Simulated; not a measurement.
`FC(F)[O][GeH3]` + `C1=CN1` → `[GeH3][N]1C=C1` + `OC(F)F` at 298.15 K and 1 bar (ligand exchange at a Ge–O bond).

Program: an electronic-structure code. Geometries: PBE0-D4/def2-TZVP. ΔE: electronic, gas phase. CCSD(T)/CBS is the MP2 limit (def2-TZVPP, def2-QZVPP) plus CCSD(T) − MP2 in def2-TZVPP, frozen cores. For Ge outer-core shells are correlated without core-valence functions, which leaves a few kJ/mol of doubt a bond. Scalar relativity is left out up to krypton. Each species was taken in one conformer, which may not be the lowest.

```json
{"species": "`FC(F)[O][GeH3]`", "CCSD(T)/CBS energy (Eh)": "-2391.33860", "H − E (kJ/mol)": "153.0", "S (J/(mol·K))": "345.5"}
{"species": "`C1=CN1`", "CCSD(T)/CBS energy (Eh)": "-132.46664", "H − E (kJ/mol)": "127.0", "S (J/(mol·K))": "248.9"}
{"species": "`[GeH3][N]1C=C1`", "CCSD(T)/CBS energy (Eh)": "-2209.77329", "H − E (kJ/mol)": "165.2", "S (J/(mol·K))": "321.8"}
{"species": "`OC(F)F`", "CCSD(T)/CBS energy (Eh)": "-314.01610", "H − E (kJ/mol)": "111.3", "S (J/(mol·K))": "274.1"}
```

H − E and S are ideal-gas, rigid-rotor, harmonic terms from PBE0-D4/def2-TZVP, for one conformer and one mirror image of each species. 1 Eh = 2625.50 kJ/mol, R = 8.31446 J/(mol·K).

By hand: ΔE, ΔH, ΔS and ΔG.

ΔE = (-2209.77329) + (-314.01610) − (-2391.33860) − (-132.46664) = 0.01585 Eh = 41.6 kJ/mol. Δ(H − E) = 165.2 + 111.3 − 153.0 − 127.0 = -3.5, so ΔH = 38.1 kJ/mol. ΔS = 321.8 + 274.1 − 345.5 − 248.9 = 1.5 J/(mol·K). ΔG = 38.1 − 298.15 × (1.5)/1000 = 37.7 kJ/mol.

By hand: the equilibrium constant, and the temperature at which ΔG would vanish if ΔH and ΔS stayed fixed.

log₁₀ K = −ΔG/(RT ln 10) = -6.6. ΔG = 0 at ΔH/ΔS = 25400 K, far beyond where these terms or the molecules hold.

The number of gas molecules stays the same, so ΔS is small and ΔH decides. A doubt of 5 kJ/mol in ΔE shifts log₁₀ K by 0.9 here. Other conformers and mirror images would add mixing entropy, several J/(mol·K) or more a flexible species. Modes under 60 cm⁻¹, often nearly free rotors, make the harmonic entropy too high. These are equilibria of isolated gas molecules and say nothing of rates. Largest T1 diagnostic: 0.013 (customary marks: 0.02 for closed shells, 0.045 for open ones).

Wall-clock times of runs on species here (6 to 9 atoms): PBE0-D4/def2-TZVPP single point (4 runs), 0.85 to 3.1 s each; MP2/def2-QZVPP single point (4 runs), 4.4 to 24 s each; PBE0-D4/def2-TZVP relaxation (4 runs), 6 to 34 s each; CCSD(T)/def2-TZVPP single point (4 runs), 6.5 s to 3.3 min each; PBE0-D4/def2-TZVP vibrational analysis (4 runs), 23 s to 2.4 min each. They ran on 2 to 4 threads of Arm Neoverse V2 (where recorded). Some hosts were shared with other jobs. The program was a development build.
